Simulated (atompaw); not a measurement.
PBE PAW (atompaw) dataset for lead, scalar-relativistic all-electron reference.

```json
{
 "Element": "Pb (Z = 82)",
 "Generator": "atompaw 4.2.0.5",
 "Type": "PAW",
 "Functional": "PBE",
 "Relativity": "scalar-relativistic",
 "Frozen core": "[Xe] 4f14 5d10",
 "Valence charge": "4",
 "Reference configuration": "6s1.5 6p2.5",
 "Partial waves": "6s (bound): rc 2.10 bohr; 6s channel at 3.65 Ry: rc 2.10 bohr; 6p (bound): rc 2.10 bohr; 6p channel at 0.3 Ry: rc 2.10 bohr",
 "Local potential": "troulliermartins scheme with l = 2 at 0.5 Ry, radius 1.55 bohr",
 "Core correction": "smooth core density matched at 1.20 bohr",
 "Augmentation charge": "sinc compensation charge, radius 1.60 bohr; PAW radius 2.10 bohr; waves and projectors: custom polynom vanderbiltortho"
}
```

All-electron outer shells of the reference configuration (PBE, scalar-relativistic, ld1.x):

```
shell  level (eV)  outermost node (bohr)  outermost maximum (bohr)
   5p      -86.76                   0.49                      0.88
   5d      -22.04                   0.52                      1.07
   6s      -12.61                   1.01                      1.95
   6p       -3.87                   1.18                      2.63
```

Q: Is a potential produced?

A: No. atompaw 4.2.0.5 stopped with "atompaw: The overlap operator has at least one negative eigenvalue!": the overlap operator built from these waves and projectors is not positive definite.

The atompaw run behind this lasted 19 s of wall time on one thread (processor not recorded).
